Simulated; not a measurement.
Polarisabilities and homonuclear dispersion coefficients (atomic units). Method: scalar-relativistic Kohn-Sham, LDA (Slater exchange, Perdew-Wang correlation), spin-polarised, spherical densities, finite nucleus; open shells are filled with parallel spins first (spin-orbit coupling, left out, can overturn this in heavy ions); Fermi nuclear charge, rms radius of each element as measured or else 0.836 A^(1/3) + 0.57 fm; computed with a radial shooting solver on a logarithmic mesh with Libxc functionals. Response by self-consistent Sternheimer equations with the Hartree and adiabatic LDA kernel, the relativistic mass of each level held fixed and spin-orbit coupling left out. For heavy and open-shell atoms this level of theory can miss by tens of per cent. "Uncoupled" leaves out the induced potential. Quadrupole and octupole values are given only where no p, d or f shell is open.

Cu3+: configuration [Ar] 3d8; alpha1 (bohr^3) 1.688; alpha1, uncoupled 2.076; C6 3.944
Eu: configuration [Xe] 4f7 6s2; alpha1 (bohr^3) 168.0; alpha1, uncoupled 316.3; C6 2613; recommended alpha1 184 +/- 20
Ne+: configuration [He] 2s2 2p5; alpha1 (bohr^3) 1.408; alpha1, uncoupled 1.661; C6 2.476
P+: configuration [Ne] 3s2 3p2; alpha1 (bohr^3) 14.35; alpha1, uncoupled 23.23; C6 73.68
N2+: configuration [He] 2s2 2p1; alpha1 (bohr^3) 2.575; alpha1, uncoupled 4.273; C6 3.639
Zn3+: configuration [Ar] 3d9; alpha1 (bohr^3) 1.588; alpha1, uncoupled 1.954; C6 3.639
Ni: configuration [Ar] 3d8 4s2; alpha1 (bohr^3) 43.91; alpha1, uncoupled 79.36; C6 343.8; recommended alpha1 49 +/- 3

Recommended values: Schwerdtfeger and Nagle, table of static dipole polarisabilities (2023 update), measured or computed.

Timing: 7 timed runs behind this needed 0.2 to 1.4 s of wall time each (median 0.59 s), on one thread (processor not recorded).
